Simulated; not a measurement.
Values are calculated unless marked as measured or tabulated.
Task: The polonium ion Po9+ is in [Xe] 4f14 5d7. Code: a radial shooting solver on a logarithmic mesh with Libxc functionals. Model: scalar-relativistic Kohn-Sham, BLYP, spin-polarised, spherical densities, finite nucleus; Fermi nuclear charge, rms radius of each element as measured or else 0.836 A^(1/3) + 0.57 fm. Open shells are filled with parallel spins first. One electron is removed from 5s, 4f, 5p, 5d in turn, with full relaxation. Which removal costs least, and what does each cost?

Result: 5d 167.19 eV; 5p 246.47 eV; 5s 315.26 eV; 4f 328.60 eV. The 5d electron leaves first.

Time and hardware: 5 timed runs behind this needed 0.35 s of wall time each, on one thread (processor not recorded).
